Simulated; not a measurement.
The numbers below are computed, except where a source is named.
Ca I, configuration [Ar] 4s2.

Level of theory: non-relativistic Kohn-Sham, BLYP, spin-polarised, spherical densities, point nucleus (a radial shooting solver on a logarithmic mesh with Libxc functionals).

Energy parts (eV):
total: -18438.033
kinetic: 18420.824
electron-nucleus: -43646.482
Hartree: 7768.145
exchange-correlation: -980.520

Orbitals (lengths in bohr, moments of r in powers of bohr; r(max) is where P^2 peaks):
orbital	occ.	eigenvalue (eV)	r(max)	<r^2>
1s	2	-3929.647	0.05081	0.008038
2s	2	-410.5163	0.3022	0.1594
2p	6	-334.5098	0.2473	0.1337
3s	2	-46.3653	0.9976	1.562
3p	6	-27.8056	1.047	1.919
3d	0	-1.9398	1.268	7.577
4s	2	-3.5999	3.337	18.56
4p	0	-1.2476	4.419	36.39

The highest occupied level is 4s at -3.600 eV. The density falls to 0.001 e/bohr^3 at r = 5.06 bohr. For comparison, the ionisation energy in NIST's Atomic Spectra Database is 6.113 eV (measured). In exact Kohn-Sham theory the highest level is minus the ionisation energy, but local and semilocal functionals leave it too shallow, through self-interaction and a potential that decays too fast; potentials with the right tail come closer.

Time and hardware: the run behind this took 0.18 s of wall time on one thread (processor not recorded).
